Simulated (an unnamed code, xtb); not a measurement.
System: C$_{3}$H$_{5}$O, charge -1, multiplicity 1. It need not be the lowest isomer of its formula. Whether it binds its extra electron was not tested at this geometry. SMILES: C[CH-]C=O
Geometry from a B3LYP-D3(BJ)/def2-TZVP (unnamed code) optimisation:
```
C
C 1 1.3784
O 2 1.2686 1 129.79
H 1 1.0870 2 118.29 3 -180.00
H 2 1.1244 3 117.36 1 -180.00
C 1 1.5005 4 119.27 2 180.00
H 6 1.0935 1 108.31 4 -180.00
H 6 1.1035 7 107.24 1 123.35
H 6 1.1035 7 107.24 8 113.30
```
Charge -1, spin multiplicity 1.

Harmonic wavenumbers from GFN2-xTB (xtb, at its own minimum), cm⁻¹: 158, 232, 345, 651, 682, 880, 957, 1062, 1064, 1182, 1373, 1394, 1417, 1504, 1528, 1719, 2380, 2793, 2845, 2956, 3017.

Problem. Give the harmonic wavenumbers at B3LYP-D3(BJ)/def2-TZVP (unnamed code, finite differences of forces, unscaled).

Solution. 85, 255, 348, 627, 718, 914, 948, 1056, 1062, 1160, 1347, 1372, 1444, 1483, 1495, 1628, 2684, 2891, 2903, 3056, 3108 cm⁻¹. Zero-point energy 43.7 kcal/mol.

Problem. From these and the geometry, give the ideal-gas thermochemistry at 298.15 K and 1 atm (rigid rotor, harmonic oscillator).

Solution. Point group Cs, rotational symmetry number 1. Rotational constants 19.77, 5.651, 4.518 GHz. S(trans) 38.05, S(rot) 23.97, S(vib) 7.86, S(elec, spin only) 0.00, S 69.9 cal/(mol K). H(298) - H(0) 3.67 kcal/mol; G - E(el) 26.6 kcal/mol.
